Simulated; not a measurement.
Db4+, 101 electrons, occupied as [Rn] 5f14 6f1 (not the ground configuration). Calculated with a radial shooting solver on a logarithmic mesh with Libxc functionals: scalar-relativistic Kohn-Sham, HCTH/407, spin-unpolarised, spherical densities, point nucleus.

Normalised radial functions P(r) = r R(r), r in bohr:

```
   r/bohr * 5s, o 6p, + 5f (the largest magnitude, 1.36, reaches the edge; | marks zero, & curves that meet)
0.0004786                             &  *
0.0007735                             &   *
  0.00125                             &    *
  0.00202                             &      *
 0.003265                             +o     *
 0.005276                             +o     *
 0.008526                             + o *
  0.01378                           * +  o
  0.02227                    *        +   o
  0.03599                    *        |+ o
  0.05816                           o | +  *
  0.09474                        o    |     +       *
   0.1531                    *        | o         +
   0.2474              *              |      o  +
   0.3999                     o+      |                          *
   0.6462      +                  o   |                         *
    1.044           +                 |   *             o
    1.688                      +      *              o
    2.727                            +*  o
    4.408                             &
    7.123                             &
    11.51                             &
```

5s: eigenvalue -600.87 eV, 4 radial nodes at r = 0.0118, 0.0506, 0.132, 0.298 bohr, <r> = 0.514 bohr, 90 % of the charge inside 0.723 bohr. 6p: eigenvalue -81.234 eV, 4 radial nodes at r = 0.0497, 0.141, 0.317, 0.694 bohr, <r> = 1.36 bohr, 90 % of the charge inside 1.94 bohr. 5f: eigenvalue -69.661 eV, 1 radial node at r = 0.337 bohr, <r> = 0.882 bohr, 90 % of the charge inside 1.36 bohr.

The calculation behind this took 0.21 s of wall time on one thread (processor not recorded).
